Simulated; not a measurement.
Reactions of CH6BGaTe (`C[B]([GaH2])[TeH]`).

Computed with an electronic-structure code on PBE0-D4/def2-TZVP structures; ΔE is electronic, products minus reactants. CCSD(T)/CBS is the MP2 limit (def2-TZVPP, def2-QZVPP) plus CCSD(T) − MP2 in def2-TZVPP, frozen cores. This one scheme is used for every species. Functionals use def2-TZVPP. B3LYP here is the variant with VWN-RPA as its local correlation; programs differ in this. def2 core potentials past Kr. For Ga, Te outer-core shells are correlated without core-valence functions, which leaves a few kJ/mol of doubt a bond. Scalar relativity is left out up to krypton. One conformer a species, not always the lowest.

```csv
reaction,CCSD(T)/CBS(def2) (kcal/mol)
`C[B]([GaH2])[TeH]` + `[AlH2][NH][SiH3]` → `[SiH3][NH][AlH][TeH]` + `C[BH][GaH2]`,?
`C[B]([GaH2])[TeH]` + `C#CF` → `FC#C[TeH]` + `C[BH][GaH2]`,?
`C[B]([GaH2])[TeH]` + `C[SiH2]O` → `O[SiH2]C[TeH]` + `C[BH][GaH2]`,27.1
`C[B]([GaH2])[TeH]` + `C[SiH]1CN1` → `C[Si@H]1N[C@@H]1[GaH2]` + `CB[TeH]`,-3.1
`C[B]([GaH2])[TeH]` + `O=CO` → `O=C(O)[TeH]` + `C[BH][GaH2]`,26.9
`C[B]([GaH2])[TeH]` + `N[SiH2]CF` → `N[SiH2]C(F)[TeH]` + `C[BH][GaH2]`,26.0
`C[B]([GaH2])[TeH]` + `F[SiH2]N[SiH3]` → `F[SiH2][N]([SiH3])[GaH2]` + `CB[TeH]`,-17.6
`C[B]([GaH2])[TeH]` + `O[SiH](S)Cl` → `S[SiH](Cl)[O][GaH2]` + `CB[TeH]`,-24.0
`C[B]([GaH2])[TeH]` + `[OH][AlH2]` → `[AlH2][O][GaH2]` + `CB[TeH]`,?
`C[B]([GaH2])[TeH]` + H₂S → `[SH][GaH2]` + `CB[TeH]`,-26.5
```

Task: Fill in the missing values. (Best estimate.)

Result: the program gave: `C[B]([GaH2])[TeH]` + `[AlH2][NH][SiH3]` → `[SiH3][NH][AlH][TeH]` + `C[BH][GaH2]`: -7.8 kcal/mol; `C[B]([GaH2])[TeH]` + `C#CF` → `FC#C[TeH]` + `C[BH][GaH2]`: +27.8 kcal/mol; `C[B]([GaH2])[TeH]` + `[OH][AlH2]` → `[AlH2][O][GaH2]` + `CB[TeH]`: -21.0 kcal/mol.

Largest T1 diagnostic: 0.016, for `O=CO`.

Wall-clock times of runs on species here (3 to 13 atoms): PBE0-D4/def2-TZVPP single point (23 runs), 0.25 to 13 s each on 2 to 4 threads, plus one NVIDIA H100 GPU for 2 of the runs; PBE0-D4/def2-TZVP vibrational analysis (18 runs), 2.9 s to 3.2 min each on 2 to 4 threads, plus one NVIDIA H100 GPU for one of the runs. They ran on various AMD EPYC, Arm Neoverse and Intel Xeon processors (where recorded). Some hosts and some GPUs were shared with other jobs. The program was a development build.
